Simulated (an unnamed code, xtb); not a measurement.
## Two isomers of C4H5NSi

Structure a is `C#C[C@@H]([SiH3])C#N`, a singlet and structure b is `N#CC#CC[SiH3]`, a singlet. Both are isolated molecules in the gas phase, relaxed with r2SCAN-D4/def2-SVP.

Energies in hartree; the thermal terms are from GFN2-xTB frequencies at re-optimised GFN2-xTB minima (ideal gas, soft modes damped towards free rotors, one conformer each, 298.15 K, 1 atm) and include the zero-point energy:

|  | a | b |
| --- | --- | --- |
| E, CCSD(T)/def2-SVP | −498.271296 | −498.282473 |
| E, MP2/def2-SVP | −498.195647 | −498.209333 |
| E, MP2/def2-TZVPP | −498.697579 | −498.709917 |
| zero-point energy | 0.067714 | 0.068385 |
| H(298 K) − E | 0.076621 | 0.077258 |
| G(298 K) − E | 0.035649 | 0.036069 |

**Question.** Correct the CCSD(T) difference for the basis set by the MP2 change, then work out ΔE, ΔE₀, ΔH and ΔG for a → b in kJ/mol (1 Eh = 2625.50 kJ/mol) and the equilibrium ratio [b]/[a].

**Answer.** 1. Differences b − a: CCSD(T) −0.011177, MP2 in the small set −0.013686, MP2 in the large set −0.012338 Eh.
2. ΔE = −0.011177 + (−0.012338 − (−0.013686)) = −0.009829 Eh = −25.81 kJ/mol.
3. ΔE₀ = ΔE + ΔZPE = −0.009829 + (+0.000671) Eh = −24.04 kJ/mol.
4. ΔH = ΔE + (+0.000637) Eh = −24.13 kJ/mol.
5. ΔG = ΔE + (+0.000420) Eh = −24.70 kJ/mol, so ΔS = (ΔH − ΔG)/T = +1.9 J/(mol K).
6. kT = 0.9442 mEh, so K = [b]/[a] = exp(−ΔG/kT) = exp(+9.97) ≈ 2.1 × 10^4.

Structure b is favoured at this temperature. An error of 4 kJ/mol in ΔG would change K by a factor of 5. Mirror images and further conformers aren't counted.

As drawn, both hold the same kinds of bond in the same numbers.

Other levels gave ΔE = −24.0 (GFN2-xTB); −41.9 (HF/STO-3G, GFN2-xTB geometries); −57.1 (r2SCAN-D4/def2-SVP//GFN2-xTB); −53.4 (r2SCAN-D4/def2-SVP); −22.0 (HF/def2-SVP); −35.9 (MP2/def2-SVP); −29.3 (CCSD(T)/def2-SVP) kJ/mol. The correlated steps freeze 10 core orbitals. Programs: unnamed code, xtb 6.7.1.

Wall-clock times with 11 atoms in the input: unnamed code (10 runs), 0.58 to 57 s each. They ran on 2 threads of AMD EPYC (Zen 3). The hosts were shared with other jobs. The unnamed code was a development build.
